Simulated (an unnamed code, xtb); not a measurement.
## GeH6Si2: which of two structures lies lower

Structure X: a singlet given by its coordinates. Structure Y: `[SiH3][Ge][SiH3]`, a singlet. Both are isolated molecules in the gas phase, relaxed with PBE-D3(BJ)/def2-SVP.

X (Å):

```xyz
9

Ge    1.1207   -0.6256   -1.0276
Si    1.8849    1.1537    1.0239
Si   -0.3153    0.7227    0.4575
H     2.4495    0.6045    2.3033
H     2.5691    2.4171    0.5940
H     2.5340    0.0400    0.0253
H    -1.0637    0.0719    1.5857
H    -1.0162    1.9509   -0.0462
H     1.2993    0.7533   -1.8478
```

Close contacts (Å): Ge1–Si2 2.82, Ge1–Si3 2.47, Si2–Si3 2.31, Ge1–H6 1.88, Ge1–H9 1.61, Si2–H4 1.50, Si2–H5 1.50, Si2–H6 1.63, Si3–H7 1.50, Si3–H8 1.50.

Y (Å):

```xyz
9

Ge    1.7452    2.2186   -0.5253
Si    2.2451    0.9476    1.5171
Si   -0.1437    0.6907   -0.8921
H     1.3680    1.6884    2.5103
H     3.6672    1.0611    2.0053
H     1.8371   -0.5052    1.5601
H    -0.7732    0.0451    0.3186
H    -1.2415    1.2354   -1.7704
H     0.5537   -0.4082   -1.6733
```

Energies in hartree; the thermal terms are from PBE-D3(BJ)/def2-SVP harmonic frequencies (ideal gas, rigid rotor, one conformer each, 298.15 K, 1 atm) and include the zero-point energy:

```
                                X            Y
E, CCSD(T)/def2-TZVP  −2657.245210  −2657.245217
   zero-point energy      0.046811      0.046530
        H(298 K) − E      0.054133      0.054966
        G(298 K) − E      0.016576      0.014924
```

Work out ΔE, ΔE₀, ΔH and ΔG for X → Y in kcal/mol (1 Eh = 627.51 kcal/mol) and the equilibrium ratio [Y]/[X].

1. ΔE = −2657.245217 − (−2657.245210) = −0.000007 Eh = 0.00 kcal/mol.
2. ΔE₀ = ΔE + ΔZPE = −0.000007 + (−0.000281) Eh = −0.18 kcal/mol.
3. ΔH = ΔE + (+0.000833) Eh = +0.52 kcal/mol.
4. ΔG = ΔE + (−0.001652) Eh = −1.04 kcal/mol, so ΔS = (ΔH − ΔG)/T = +21.9 J/(mol K).
5. kT = 0.9442 mEh, so K = [Y]/[X] = exp(−ΔG/kT) = exp(+1.76) ≈ 5.8.

Structure Y is favoured at this temperature. An error of 1 kcal/mol in ΔG would change K by a factor of 5.4. Mirror images and further conformers aren't counted.

Other levels gave ΔE = +4.3 (PBE-D3(BJ)/def2-SVP); −9.4 (HF/def2-TZVP); +1.2 (MP2/def2-TZVP) kcal/mol. The correlated steps freeze 19 core orbitals; the filled d shell of Ge is correlated, in a basis made for valence electrons. Programs: unnamed code.

The unnamed code was a development build.
